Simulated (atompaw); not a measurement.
## PBE PAW (atompaw) dataset for Sc, scalar-relativistic all-electron reference.

| Property | Result |
| --- | --- |
| Element | Sc |
| Generator | atompaw 4.2.0.5 |
| Type | PAW |
| Functional | PBE |
| Relativity | scalar-relativistic |
| Frozen core | [Ar] |
| Valence charge | 3 |
| Reference configuration | 3d1 4s2 4p0 |
| Partial waves | 4s (bound): rc 2.85 bohr; 4s channel at 0.3 Ry: rc 2.85 bohr; 4p (bound, empty): rc 3.00 bohr; 4p channel at 0.65 Ry: rc 3.00 bohr; 3d (bound): rc 3.00 bohr; 3d channel at 1.1 Ry: rc 3.00 bohr |
| Local potential | bessel scheme, radius 2.00 bohr |
| Core correction | smooth core density matched at 1.70 bohr |
| Augmentation charge | besselshape compensation charge, radius 2.50 bohr; PAW radius 3.00 bohr; waves and projectors: modrrkj vanderbiltortho |

All-electron outer shells of the reference configuration (PBE, scalar-relativistic, ld1.x):

```tsv
shell	level (eV)	outermost node (bohr)	outermost maximum (bohr)
3s	-55.04	0.42	0.92
3p	-33.63	0.39	0.97
4s	-4.18	1.33	3.14
3d	-3.23	–	1.10
4p	-1.47	1.49	4.03
```

**Question.** Does the generator finish with these settings?

**Answer.** No. atompaw 4.2.0.5 stopped with "atompaw: The overlap operator has at least one negative eigenvalue!": the overlap operator built from these waves and projectors is not positive definite.

The atompaw run behind this lasted 14 s of wall time on one thread (processor not recorded).
